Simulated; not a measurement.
Isolated molecules relaxed with PBE0-D4/def2-TZVP; ΔE leaves out vibrations. CBS: MP2 limit from def2 TZ/QZ plus the TZ coupled-cluster correction, frozen cores. Functionals use def2-TZVPP. B3LYP here is the variant with VWN-RPA as its local correlation; programs differ in this. def2 core potentials past Kr. For I outer-core shells are correlated without core-valence functions, which leaves a few kJ/mol of doubt a bond. One conformer a species, not always the lowest. Close contacts that the SMILES don't draw, and that count in the energies: I···B 2.62 Å in `B[SiH](F)I`.

Consider the formal exchange of groups at the Si–C bond: `B[SiH](F)CC` + `CC(Cl)I` → `B[SiH](F)I` + `CCC(C)Cl`.

CCSD(T)/CBS gives -31.1 kcal/mol.

**Question.** Another level gave -33.8 kcal/mol. Which?
A. PBE0/def2-TZVPP
B. HF/def2-TZVPP
C. ωB97M-V/def2-TZVPP
D. B3LYP-D4/def2-TZVPP

**Answer.** A. PBE0 -33.8, B3LYP-D4 -30.2, HF/def2-TZVPP -25.7, ωB97M-V -32.2 kcal/mol.

Largest T1 diagnostic among the species: 0.012.

In def2-TZVPP, CCSD(T) changes the Hartree–Fock value by −5.1 kcal/mol (the triples alone add −1.1 kcal/mol) and MP2 changes it by −6.6 kcal/mol.

CCSD(T)/CBS has its own doubt, a few kJ/mol and more with outer-core shells, so smaller differences from it don't rank the levels.

Wall times of runs on species here (7 to 14 atoms): PBE0-D4/def2-TZVPP single point (4 runs), 2.4 to 3.7 s each; CCSD(T)/def2-TZVPP single point (4 runs), 1.7 to 4.3 min each. They ran on 2 to 4 threads of Arm Neoverse V1 or Arm Neoverse V2 (where recorded). Some hosts were shared, so the times are rough. The program was a development build.
